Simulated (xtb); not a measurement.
xtb input (GFN2-xTB):

```bash
xtb mol.xyz --gfn 2 --ohess tight --chrg -1 --uhf 1
```
mol.xyz:
```
3

Sn     0.06943053    -0.00000299     0.90461376
H     -0.06636738    -1.22820144    -0.40371462
H     -0.02738608     1.27020454    -0.39326317
```

Output:

```
           -------------------------------------------------
          |                Calculation Setup                |
           -------------------------------------------------

           -------------------------------------------------
          |                 G F N 2 - x T B                 |
           -------------------------------------------------

        Reference                      10.1021/acs.jctc.8b01176
      * Hamiltonian:
        H0-scaling (s, p, d)           1.850000    2.230000    2.230000
        zeta-weighting                 0.500000
      * Dispersion:
        s8                             2.700000
        a1                             0.520000
        a2                             5.000000
        s9                             5.000000
      * Repulsion:
        kExp                           1.500000    1.000000
        rExp                           1.000000
      * Coulomb:
        alpha                          2.000000
        third order                    shell-resolved
        anisotropic                    true
        a3                             3.000000
        a5                             4.000000
        cn-shift                       1.200000
        cn-exp                         4.000000
        max-rad                        5.000000

          ...................................................
          :                      SETUP                      :
          :.................................................:
          :  # basis functions                  12          :
          :  # atomic orbitals                  11          :
          :  # shells                            5          :
          :  # electrons                         7          :
          :  max. iterations                   250          :
          :  Hamiltonian                  GFN2-xTB          :
          :  restarted?                      false          :
          :  GBSA solvation                  false          :
          :  PC potential                    false          :
          :  electronic temp.          300.0000000     K    :
          :  accuracy                    1.0000000          :
          :  -> integral cutoff          0.2500000E+02      :
          :  -> integral neglect         0.1000000E-07      :
          :  -> SCF convergence          0.1000000E-05 Eh   :
          :  -> wf. convergence          0.1000000E-03 e    :
          :  Broyden damping             0.4000000          :
          :  net charge                         -1          :
          :  unpaired electrons                  1          :
          ...................................................

 iter      E             dE          RMSdq      gap      omega  full diag
   1     -3.1463386 -0.314634E+01  0.193E+01    3.26       0.0  T
   2     -3.2578321 -0.111494E+00  0.452E+00    3.14       1.0  T
   3     -3.2612176 -0.338548E-02  0.454E+00    3.13       1.0  T
   4     -3.2614407 -0.223161E-03  0.292E-01    3.18       1.0  T
   5     -3.2614686 -0.279228E-04  0.190E-01    3.18       1.0  T
   6     -3.2614735 -0.488024E-05  0.775E-03    3.19       7.5  T
[...]
     1  50 Sn   1.503 --     3 H    0.752     2 H    0.751
     2   1 H    0.751 --     1 Sn   0.751
     3   1 H    0.752 --     1 Sn   0.752
 ---------------------------------------------------------------------------

Topologies differ in total number of bonds
Writing topology from bond orders to xtbtopo.mol

molecular dipole:
                 x           y           z       tot (Debye)
 q only:        0.089      -0.033       0.759
   full:        0.111      -0.035       0.998       2.553
molecular quadrupole (traceless):
                xx          xy          yy          xz          yz          zz
 q only:        5.184      -0.229      -9.492      -0.106      -0.065       4.308
  q+dip:        3.858      -0.201      -9.069       0.088      -0.062       5.212
Molecule has the following symmetry elements: (C2) 2*(sigma)
It seems to be the C2v point group
   full:        3.668      -0.210      -9.746       0.183      -0.074       6.078

           -------------------------------------------------
          |                Geometry Summary                 |
           -------------------------------------------------

      molecular mass/u    :      120.7259941
   center of mass at/Å    :        0.0688144       0.0067690       0.8965423
  moments of inertia/u·Å² :        0.3503642E+01   0.5547072E+01   0.9050714E+01
rotational constants/cm⁻¹ :        0.4811460E+01   0.3039014E+01   0.1862575E+01

           -------------------------------------------------
          |               Frequency Printout                |
           -------------------------------------------------
 projected vibrational frequencies (cm⁻¹)
eigval :       -0.00    -0.00    -0.00     0.00     0.00     0.00
eigval :      450.59  1003.13  1008.75
 reduced masses (amu)
   1:  3.69   2:105.76   3:117.20   4:107.68   5:  9.59   6: 12.07   7:  1.76   8:  2.23
   9:  2.21
 IR intensities (km·mol⁻¹)
   1:222.76   2: 15.79   3:  6.23   4: 44.31   5:197.17   6:327.57   7: 58.78   8:******
   9:******
 Raman intensities (Ä⁴*amu⁻¹)
   1:  0.00   2:  0.00   3:  0.00   4:  0.00   5:  0.00   6:  0.00   7:  0.00   8:  0.00
   9:  0.00
 output can be read by thermo (or use thermo option).
 writing <g98.out> molden fake output.
 recommended (thermochemical) frequency scaling factor: 1.0
           -------------------------------------------------
          |             Thermodynamic Functions             |
           -------------------------------------------------

c2v symmetry found (for desy threshold:  0.10E+00) used in thermo

          ...................................................
          :                      SETUP                      :
          :.................................................:
          :  # frequencies                           3      :
          :  # imaginary freq.                       0      :
          :  linear?                             false      :
          :  only rotor calc.                    false      :
          :  symmetry                              c2v      :
          :  rotational number                       2      :
          :  scaling factor                  1.0000000      :
          :  rotor cutoff                   50.0000000 cm⁻¹ :
          :  imag. cutoff                  -20.0000000 cm⁻¹ :
          :.................................................:

    mode    ω/cm⁻¹     T·S(HO)/kcal·mol⁻¹    T·S(FR)/kcal·mol⁻¹   T·S(vib)
   ------------------------------------------------------------------------
   ------------------------------------------------------------------------

   temp. (K)  partition function   enthalpy   heat capacity  entropy
                                   cal/mol     cal/K/mol   cal/K/mol   J/K/mol
 298.15  VIB   1.15                  210.429      2.101      0.977
         ROT   507.                  888.752      2.981     15.357
         INT   581.                 1099.182      5.082     16.334
         TR   0.128E+28             1481.254      4.968     40.261
         TOT                        2580.4354    10.0502    56.5949   236.7929

       T/K    H(0)-H(T)+PV         H(T)/Eh          T*S/Eh         G(T)/Eh
   ------------------------------------------------------------------------
    298.15    0.411219E-02    0.972209E-02    0.268900E-01   -0.171679E-01
   ------------------------------------------------------------------------

         :::::::::::::::::::::::::::::::::::::::::::::::::::::
         ::                  THERMODYNAMIC                  ::
         :::::::::::::::::::::::::::::::::::::::::::::::::::::
         :: total free energy          -3.282784788892 Eh   ::
         ::.................................................::
         :: total energy               -3.265616838929 Eh   ::
         :: zero point energy           0.005609906779 Eh   ::
         :: G(RRHO) w/o ZPVE           -0.022777856742 Eh   ::
         :: G(RRHO) contrib.           -0.017167949963 Eh   ::
Note: The following floating-point exceptions are signalling: IEEE_DENORMAL
normal termination of xtb
         :::::::::::::::::::::::::::::::::::::::::::::::::::::

optimized geometry written to: xtbopt.xyz

           -------------------------------------------------
          | TOTAL ENERGY               -3.265616838929 Eh   |
          | TOTAL ENTHALPY             -3.255894746509 Eh   |
          | TOTAL FREE ENERGY          -3.282784788892 Eh   |
          | GRADIENT NORM               0.000004916439 Eh/α |
          | HOMO-LUMO GAP               2.080708782586 eV   |
           -------------------------------------------------

------------------------------------------------------------------------
------------------------------------------------------------------------
 total:
 SCF:
 ANC optimizer:
 analytical hessian:
```
